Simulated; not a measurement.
The gradient vanishes at this geometry of F2Ga2H4, reached from a start meant as Ga2(mu-F)2H4 (point group Cs).

```xyz
8

Ga     1.3196     0.1387    -0.0957
Ga    -0.8693     0.8464     0.8643
F     -1.8299    -0.4774    -0.1113
H      2.2028    -0.7976     0.7938
H      1.8630     0.9855    -1.2938
F      0.1103    -1.2651    -1.0982
H     -1.9756     1.6005     1.6880
H     -0.8210    -1.0310    -0.7472
```
Charge 0, spin multiplicity 1.

Q: Minimum or saddle, according to PBE0/def2-TZVP, restricted?

A: Minimum. Modes (cm⁻¹): 82, 162, 211, 246, 302, 405, 438, 466, 489, 614, 628, 718, 1064, 1281, 1950, 1978, 1984, 2320. Another start of this set ends 32.1 kcal/mol lower at this level (the intended structure, bonds 4 F–Ga, 4 Ga–H; D2h).
